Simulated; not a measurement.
The numbers below are computed, except where a source is named.
Dispersion coefficients C6 (hartree bohr^6) between ground-configuration atoms and ions, from the Casimir-Polder integral (3/pi) of alpha_A(iw) alpha_B(iw). Level of theory: scalar-relativistic Kohn-Sham, LDA (Slater exchange, Perdew-Wang correlation), spin-polarised, spherical densities, finite nucleus; open shells are filled with parallel spins first (spin-orbit coupling, left out, can overturn this in heavy ions); Fermi nuclear charge, rms radius of each element as measured or else 0.836 A^(1/3) + 0.57 fm (a radial shooting solver on a logarithmic mesh with Libxc functionals). Response by self-consistent Sternheimer equations with the Hartree and adiabatic LDA kernel, the relativistic mass of each level held fixed and spin-orbit coupling left out. For heavy and open-shell atoms this level of theory can miss by tens of per cent.

\begin{tabular}{lrrrrrr}
C6 & Ni3+ & In & Ac2+ & Sg+ & Rn & Gd3+ \\ \hline
Ni3+ & 4.253 &  &  &  &  &  \\
In & 38.25 & 733.2 &  &  &  &  \\
Ac2+ & 34.17 & 574.9 & 459.9 &  &  &  \\
Sg+ & 33.77 & 500.4 & 410.0 & 377.8 &  &  \\
Rn & 36.45 & 533.6 & 439.1 & 407.3 & 440.4 &  \\
Gd3+ & 11.57 & 116.2 & 102.0 & 99.73 & 108.1 & 32.34 \\
\end{tabular}

Static polarisabilities (bohr^3): Ni3+ ([Ar] 3d7) 1.788, In ([Kr] 4d10 5s2 5p1) 73.22, Ac2+ ([Rn] 7s1) 49.94, Sg+ ([Rn] 5f14 6d3 7s2) 34.99, Rn ([Rn]) 35.63, Gd3+ ([Xe] 4f7) 5.786. The combination rule 2 Ca Cb / ((alpha_b/alpha_a) Ca + (alpha_a/alpha_b) Cb) gives 32.47 for Ni3+-In, against 38.25 from the integral.

Cost: 6 timed runs behind this took 1.3 to 4.4 s of wall time each (median 3.1 s), on one thread (processor not recorded).
